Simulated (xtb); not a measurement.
CH₁₁N₃Si₂, SMILES N[SiH2][Si@@H](N)CN. All values are semi-empirical tight-binding results from xtb (GFN2-xTB unless named), good for trends rather than for accurate numbers. The structure is a stationary point at GFN2-xTB. The structure was generated by enumeration; whether it is a known compound was not checked. Other conformers were not sampled.

| Property | Value |
|---|---|
| orbital gap | 4.46 eV |
| dipole moment | 1.92 D |
| zero-point energy | 80.9 kcal/mol |
| G − E(el) at 298.15 K (modified RRHO) | 58.2 kcal/mol |
| static polarisability (D4 model) | 98.6 bohr³ |
| solvation energy, GFN2-xTB/ALPB(water) | -6.5 kcal/mol |
| solvation energy, GFN2-xTB/ALPB(chcl3) | -6.5 kcal/mol |
